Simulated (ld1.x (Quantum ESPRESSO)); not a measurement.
## Configuration tests for Th (Z = 90) (TM semilocal)

```json
{"Element": "Th (Z = 90)", "Generator": "ld1.x (Quantum ESPRESSO) 7.5", "Type": "norm-conserving Troullier–Martins (semilocal form)", "Functional": "LDA (PZ)", "Relativity": "scalar-relativistic", "Frozen core": "[Xe] 4f14 5d10 6s2", "Valence charge": "10", "Reference configuration": "5f0 6p6 6d2.5 7s1.5 7p0", "Partial waves": "7s (bound): rc 3.40 bohr; 6d (bound): rc 2.35 bohr; 5f (bound, empty): rc 1.55 bohr; 6p (bound): rc 2.05 bohr", "Local potential": "the p channel", "Core correction": "Bessel-smoothed model core, default radius (core density twice the valence density)"}
```

Energies are relative to the spin-unpolarised reference configuration 5f0 6p6 6d2.5 7s1.5 7p0; without spin polarisation the order of configurations can differ from experiment. Spin-polarised rows fill each open shell by Hund’s rule, majority spin first. Not all tests gave a result: 2 of 9 tests not solved or not reliable. Left out of the table: 5f0 6p6 6d2 7s1 7p1 (pseudo-atom not self-consistent, printed error -556 eV); 5f0 6p6 6d2 7s0 7p2 (pseudo-atom not self-consistent, printed error -582 eV).

| valence configuration | charge | ΔE all-electron (eV) | error AE − PS (meV) |
| --- | --- | --- | --- |
| 5f0 6p6 6d2 7s2 7p0 | 0 | -0.706 | -0.8 |
| 5f0 6p6 6d2 7s1 7p0 | +1 | 6.389 | +2.6 |
| 5f0 6p6 6d2 7s0 7p0 | +2 | 18.869 | -1.2 |
| 5f1 6p6 6d1 7s1 7p0 | +1 | 6.103 | -248 |
| 5f0 6p6 6d2 7s2 7p0 (spin-polarised) | 0 | -1.059 | +2.0 |

Q: What are ΔE and the potential's error for 5f0 6p6 6d3 7s0 7p0?

A: ΔE = 7.387 eV all-electron; the error (AE − PS) is -18 meV.

Q: What are ΔE and the potential's error for 5f0 6p6 6d2.5 7s1.5 7p0 (spin-polarised)?

A: ΔE = -0.749 eV all-electron; the error (AE − PS) is +13 meV.

Time and hardware: the calculation behind this took 5.1 s (wall time) on one thread (processor not recorded).
